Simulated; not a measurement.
Q: The mean radii <r> (bohr) of the occupied orbitals of an atom or ion are listed with their occupations. Method: Dirac Kohn-Sham, PBE, spin-unpolarised, spherical densities, finite nucleus; Fermi nuclear charge, rms radius of each element as measured or else 0.836 A^(1/3) + 0.57 fm; computed with a radial shooting solver on a logarithmic mesh with Libxc functionals.

orbital  occ.      <r>
1s1/2       2  0.01481
2s1/2       2  0.06148
2p1/2       2  0.05011
2p3/2       4  0.05966
3s1/2       2   0.1598
3p1/2       2   0.1506
3p3/2       4   0.1678
3d3/2       4   0.1452
3d5/2       6   0.1504
4s1/2       2   0.3496
4p1/2       2   0.3489
4p3/2       4   0.3840
4d3/2       4   0.3836
4d5/2       6   0.3943
4f5/2       6   0.3904
4f7/2       8   0.3959
5s1/2       2   0.7306
5p1/2       1   0.7602
5p3/2       4   0.8275
5d3/2       4   0.9099
5d5/2       2   0.9302

Name the element and its charge.

A: Z = 87, francium, charge +14: Fr14+ in [Kr] 4d10 4f14 5s2 5p(1/2: 1, 3/2: 4) 5d(3/2: 4, 5/2: 2). The 1s radius gives Z: for a bare nucleus <r> = (2 gamma + 1)/(2Z) with gamma = sqrt(1 - (Z/c)^2), 0.01463 bohr for Z = 87, and screening makes it slightly larger (0.01481 here). The occupations add up to 73, and the charge is Z minus that.

Timing: the run behind this took 0.21 s (wall time) on one thread (processor not recorded).
